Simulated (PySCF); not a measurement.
C2H6GeSi.
SMILES with atom numbers: `[CH:1]#[C:2][SiH2:3][GeH3:4]` (hydrogens: H5 on C1; H6, H7 on Si3; H8, H9, H10 on Ge4)

The closed-shell ground state was solved at several levels (PySCF, density fitting, gas phase). Isolated species at its PBE0-D3(BJ)/def2-SVP geometry, gas phase. The calculation is non-relativistic and has no spin–orbit coupling, an omission that weighs most on germanium.

```json
{"level": "KT3/pcSseg-2", "basis functions": "262", "total energy (Eh)": "-2457.9607", "HOMO (eV)": "-6.76", "LUMO (eV)": "-1.27", "gap (eV)": "5.49", "dipole (D)": "0.34"}
{"level": "PBE0/def2-SVPD", "basis functions": "150", "total energy (Eh)": "-2445.3542", "HOMO (eV)": "-7.83", "LUMO (eV)": "-0.40", "gap (eV)": "7.43", "dipole (D)": "0.39"}
```

(1) Estimate the row for PBE0/pcSseg-1, a basis of 129 functions; the other rows only guide the guess.

(2) Over all these levels, which gives the widest orbital gap and which the narrowest?

(3) How far do the dipole and the HOMO energy spread over the levels?

## Answers

(1) Total energy -2445.5213 Eh, HOMO -7.86 eV, LUMO -0.32 eV, gap 7.54 eV, dipole 0.42 D.

(2) PBE0/pcSseg-1 (global hybrid, 25 % exact exchange) has the widest, 7.54 eV, and KT3/pcSseg-2 (GGA) the narrowest, 5.49 eV. Functional and basis both differ between the two, so the spread mixes both effects.

(3) The dipole runs from 0.34 to 0.42 D (mean 0.38 D) and the HOMO from -7.86 to -6.76 eV.

Wall times with 10 atoms in the input: PBE0/pcSseg-1 NMR shielding, 10 s; KT3/pcSseg-2 NMR shielding, 38 s; TDDFT PBE0/def2-SVPD, 40 s. They ran on one thread (processor not recorded). The times give a sense of scale, and aren't a controlled comparison.
